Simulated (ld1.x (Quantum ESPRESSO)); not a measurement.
Building the ultrasoft potential for U (BLYP, scalar-relativistic).

Input for ld1.x (Quantum ESPRESSO) 7.5:

```
&input
   title='U', zed=92., rel=1, dft='BLYP', iswitch=3,
   config='[Rn] 5f3 6d1 7s2 7p0',
   nld=4, rlderiv=3.05, eminld=-6.0, emaxld=5.0, deld=0.02
 /
 &inputp
   pseudotype=3, tm=.true., lloc=-1, rcloc=2.40,
   nlcc=.true., rcore=1.75,
   which_augfun='PSQ', rmatch_augfun_nc=.true.,
   file_pseudopw='U.UPF', file_wfcaegen='ae.wfc', file_wfcncgen='nc.wfc', file_beta='beta', file_chi='chi', file_wfcusgen='us.wfc'
 /
8
6S  1  0   2.00   0.00  2.20  2.65  0.0
7S  2  0   2.00   0.00  2.20  2.65  0.0
6P  2  1   6.00   0.00  2.35  2.80  0.0
7P  3  1   0.00   0.00  2.35  2.80  0.0
6D  3  2   1.00   0.00  2.30  2.45  0.0
6D  3  2   0.00   0.80  2.30  2.45  0.0
5F  4  3   3.00   0.00  1.25  1.70  0.0
5F  4  3   0.00   0.20  1.25  1.70  0.0
 &test
   configts(1)='5f3 6s2 6p6 6d1 7s2 7p0'
 /
```

Command:

```bash
ld1.x < U.in > U.out
```

The program printed (shortened: banner, matrices, multipoles, cross overlaps and the repeated all-electron block are left out):

```
[... start of the log left out ...]
     s(6P/6P) =  1.000000  <r> =   1.8216  <r2> =    3.7386  r(max) =   1.6132
     s(5F/5F) =  1.000000  <r> =   1.5028  <r2> =    2.8787  r(max) =   1.0679
     s(6D/6D) =  1.000000  <r> =   3.3076  <r2> =   13.2256  r(max) =   2.4369
     s(7S/7S) =  1.000000  <r> =   4.0691  <r2> =   18.7674  r(max) =   3.4581
     s(7P/7P) =  1.000000  <r> =   6.2987  <r2> =   45.9795  r(max) =   5.0948

     ------------------------ End of All-electron run ------------------------

     --------------------- Generating US pseudopotential ---------------------

      Generating local potential from pseudized AE potential:
      Matching radius rcloc =   2.4000

      Local pseudo, rcloc= 2.407 Estimated cut-off energy=     4.35 Ry

      Computing core charge for nlcc:

       r > 1.76 : true rho core
       r < 1.76 : rho core = a sin(br)/r    a=   1.10  b=   1.61

      Integrated core pseudo-charge :   1.38
      Wfc-us  6S rcutus= 2.660  Estimated cut-off energy=     8.16 Ry
      Wfc-us  7S rcutus= 2.660  Estimated cut-off energy=    16.53 Ry
      Wfc-us  6P rcutus= 2.796  Estimated cut-off energy=    10.96 Ry
      Wfc-us  7P rcutus= 2.796  Estimated cut-off energy=    20.05 Ry
      Wfc-us  6D rcutus= 2.468  Estimated cut-off energy=    18.24 Ry
      Wfc-us  6D rcutus= 2.468  Estimated cut-off energy=    20.40 Ry
      Wfc-us  5F rcutus= 1.696  Estimated cut-off energy=    54.73 Ry
      Wfc-us  5F rcutus= 1.696  Estimated cut-off energy=    56.99 Ry

 %%%%%%%%%%%%%%%%%%%%%%%%%%%%%%%%%%%%%%%%%%%%%%%%%%%%%%%%%%%%%%%%%%%%%%%%%%%%%%
     Error in routine find_q (1):
     problem finding q
 %%%%%%%%%%%%%%%%%%%%%%%%%%%%%%%%%%%%%%%%%%%%%%%%%%%%%%%%%%%%%%%%%%%%%%%%%%%%%%

     stopping ...
```

The run stopped because no Bessel wave vectors were found that match the logarithmic derivative at the chosen radius.

The run took about 0.66 s on one core of a shared server CPU.
